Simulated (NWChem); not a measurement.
```tsv
	SMILES	formula	geometry optimised at
A	[SiH3][SiH2]C=O	CH6OSi2	PBE0/def2-SVP
B	[Br][Pb][I]	PbIBr, singlet	PBE-D3(BJ)/def2-SVP
C	[CH3][Ga]([AsH2])[AsH2]	CH7As2Ga	PBE0/def2-SVP
D	[F][W]([F])([F])([F])([F])[F]	WF6	PBE0/def2-SVP
```

Problem. Rank by dipole moment, lowest first, as NWChem gives it at LC-BLYP (range parameter 0.33 per bohr)/def2-SVP; def2 core potentials past Kr. Flexible species stand in one conformer each, which need not be the lowest.

Solution. D (0.00 D), C (1.16 D), A (2.01 D), B (4.33 D)
